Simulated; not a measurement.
Reactions of `C#C[Si](C)(C)Cl`.

Computed with an electronic-structure code on PBE0-D4/def2-TZVP structures; ΔE is electronic, products minus reactants. CBS: MP2 limit from def2 TZ/QZ plus the TZ coupled-cluster correction, frozen cores. This one scheme is used for every species. Triplets are unrestricted, without spin–orbit coupling. One conformer a species, not always the lowest.

```tsv
reaction	CCSD(T)/CBS(def2) (kJ/mol)
`C#C[Si](C)(C)Cl` + `C[SiH2]N` → `C#C[SiH](C)Cl` + `CC[SiH2]N`	64
`C#C[Si](C)(C)Cl` + `OC(Cl)Cl` → `C[Si](C)(Cl)Cl` + `C#CC(O)Cl`	-92
`C#C[Si](C)(C)Cl` + `C=C[Si](F)(F)Cl` → `C[Si](C)(Cl)/C=C\[Si](F)(F)Cl` + `C#C`	46
`C#C[Si](C)(C)Cl` + SiH₄ → `C[Si](C)([SiH3])Cl` + `C#C`	47
`C#C[Si](C)(C)Cl` + HCl → `C[Si](C)(Cl)Cl` + `C#C`	?
`C#C[Si](C)(C)Cl` → `C#CC` + `C[Si]Cl`	264
`C#C[Si](C)(C)Cl` + H₂O → `C[Si](C)(O)Cl` + `C#C`	?
`C#C[Si](C)(C)Cl` → `C#C[SiH](C)Cl` + `[CH2]` (triplet)	489
`C#C[Si](C)(C)Cl` → `C=C[SiH](Cl)C=C`	48
`C#C[Si](C)(C)Cl` + PH₃ → `C[Si](C)(P)Cl` + `C#C`	?
```

(1) Fill in the missing values. (Estimate.)

Largest T1 diagnostic: 0.013, for `C#C`.

Answers

(1) Computed: `C#C[Si](C)(C)Cl` + HCl → `C[Si](C)(Cl)Cl` + `C#C`: -64.8 kJ/mol; `C#C[Si](C)(C)Cl` + H₂O → `C[Si](C)(O)Cl` + `C#C`: -63.7 kJ/mol; `C#C[Si](C)(C)Cl` + PH₃ → `C[Si](C)(P)Cl` + `C#C`: +20.3 kJ/mol.

Wall-clock times of runs on species here: PBE0-D4/def2-TZVP vibrational analysis (17 runs), 0.8 s to 3.4 min each. They ran on 2 to 4 threads of various AMD EPYC, Arm Neoverse and Intel Xeon processors (where recorded). Some shared hosts; development build.
